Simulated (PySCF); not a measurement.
Energy landscape of CF₃ (anion, charge -1), singlet: umbrella (inversion) coordinate, bond length relaxed. Scanned: angle between the C-F bonds and the threefold axis (90 = planar). Other coordinates (C-F bond length) were minimised at PBE0/def2-TZVP.

Methods: PBE/aug-cc-pVDZ (PySCF); PBE0/aug-cc-pVDZ (PySCF); CCSD(T) on RHF/aug-cc-pVDZ, 4 core orbitals frozen (PySCF).

Energies relative to the lowest point of each profile, in kcal/mol; the last columns give the difference from CCSD(T):

```tsv
a / °	PBE	PBE0	CCSD(T)	PBE − CCSD(T)	PBE0 − CCSD(T)
99	—	63.7	65.2	—	-1.5
102	42.7	47.3	48.6	-5.9	-1.3
105	29.2	32.5	33.6	-4.3	-1.1
108	17.9	19.9	20.8	-2.9	-0.9
111	9.1	10.1	10.7	-1.6	-0.6
114	3.0	3.3	3.6	-0.7	-0.3
117	0.0	0.0	0.0	0.0	0.0
120	0.5	0.6	0.1	0.4	0.4
123	4.9	5.5	4.5	0.4	1.0
126	13.6	15.2	13.5	0.0	1.7
129	26.9	30.1	27.6	-0.7	2.5
132	45.4	50.8	47.2	-1.8	3.7
```

PBE is furthest from CCSD(T) at 102 (-5.9 kcal/mol, below); its mean absolute difference over the points is 1.7 kcal/mol.

PBE0 is furthest from CCSD(T) at 132 (3.7 kcal/mol, above); its mean absolute difference over the points is 1.3 kcal/mol.

A dash means that the run gave no value there, or that the column was ended at a point which the program doubted or which failed a test of continuity chosen for this set; such a test can also cut sound points.

The scan ran from 90.0 to 132.0; beyond the range shown the relaxed coordinates jump or full CI changes its symmetry label.
